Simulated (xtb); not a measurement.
H₄Al₂Cl₄N₂, singlet, at a GFN2-xTB geometry (such geometries of metal compounds can be far from the true shape). Base run: GFN0-xTB (xtb).

Input for xtb:
```
$ xtb mol.xyz --gfn 0 --json

# file mol.xyz
12

Al     1.40360769    -0.05099675    -0.00351083
Al    -1.40345705     0.05111296     0.02057478
N      0.05092467     1.39002055     0.04211067
H      0.06737732     2.02949774    -0.75144030
H      0.07950776     1.97980361     0.87298077
Cl     2.36981653    -0.07336495     1.78020033
Cl     2.22593445    -0.09407221    -1.85641160
N     -0.05000619    -1.38931201     0.06192980
H     -0.08038873    -2.03953521    -0.72242445
H     -0.06384576    -1.96772137     0.90113016
Cl    -2.33802841     0.09788747     1.82059530
Cl    -2.25837189     0.06904878    -1.81793466
```

The base run was repeated with changes; each row names its change, and settings that it needs were set with it.

```json
[
 {"change": "base", "ΔE vs base (kJ/mol)": "0.00", "HOMO-LUMO gap (eV)": "6.57"},
 {"change": "etemp = 1000", "ΔE vs base (kJ/mol)": "0.00", "HOMO-LUMO gap (eV)": "6.57"},
 {"change": "etemp = 5000", "ΔE vs base (kJ/mol)": "-0.28", "HOMO-LUMO gap (eV)": "6.57"},
 {"change": "etemp = 3000", "ΔE vs base (kJ/mol)": "0.00", "HOMO-LUMO gap (eV)": "6.57"}
]
```
